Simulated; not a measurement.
Reactions of C₄H₉Al (`C=[CH][Al]([CH3])[CH3]`).

Computed with an electronic-structure code on PBE0-D4/def2-TZVP structures; ΔE is electronic, products minus reactants. CCSD(T)/CBS adds triple-zeta CCSD(T) − MP2 to the extrapolated MP2 energy (def2 sets, frozen cores). This one scheme is used for every species, atoms too. No spin–orbit coupling; open shells (•) take unrestricted orbitals. Spin–orbit coupling would lower the free atoms: a little for Al, C. One conformer a species, not always the lowest.

Question: Order these by ΔE at CCSD(T)/CBS, lowest first. (Estimate.)
A. `C=[CH][Al]([CH3])[CH3]` + HCl → `[CH3][Al]([CH3])[Cl]` + ethylene
B. `C=[CH][Al]([CH3])[CH3]` + H–F → `[CH3][Al]([CH3])[F]` + ethylene
C. `C=[CH][Al]([CH3])[CH3]` → Al• + 4 C• + 9 H•
D. `C=[CH][Al]([CH3])[CH3]` + SiH₄ → `C=[CH][Al]([CH3])[SiH3]` + CH₄
E. `C=[CH][Al]([CH3])[CH3]` + `OB(O)O` → `[CH3][Al]([CH3])[O]B(O)O` + ethylene
F. `C=[CH][Al]([CH3])[CH3]` + H₂ → `C=[CH][AlH][CH3]` + CH₄
G. `C=[CH][Al]([CH3])[CH3]` + `BN[SiH3]` → `BN([SiH3])C=C` + `[CH3][AlH][CH3]`
H. `C=[CH][Al]([CH3])[CH3]` + H₂O → `[CH3][Al]([CH3])[OH]` + ethylene

Answer: B (-45.0 kcal/mol), A (-40.7 kcal/mol), E (-34.5 kcal/mol), H (-32.2 kcal/mol), F (-5.6 kcal/mol), D (-2.9 kcal/mol), G (+12.8 kcal/mol), C (+1275.3 kcal/mol).

Largest T1 diagnostic: 0.018, for Al•.

Wall-clock times of runs on species here: PBE0-D4/def2-TZVP vibrational analysis (15 runs), 0.15 s to 4.7 min each. They ran on 2 to 4 threads of AMD EPYC 7R13 or Arm Neoverse V2 (where recorded), plus one NVIDIA H100 GPU for one of the runs. Some shared hosts and GPUs; development build.
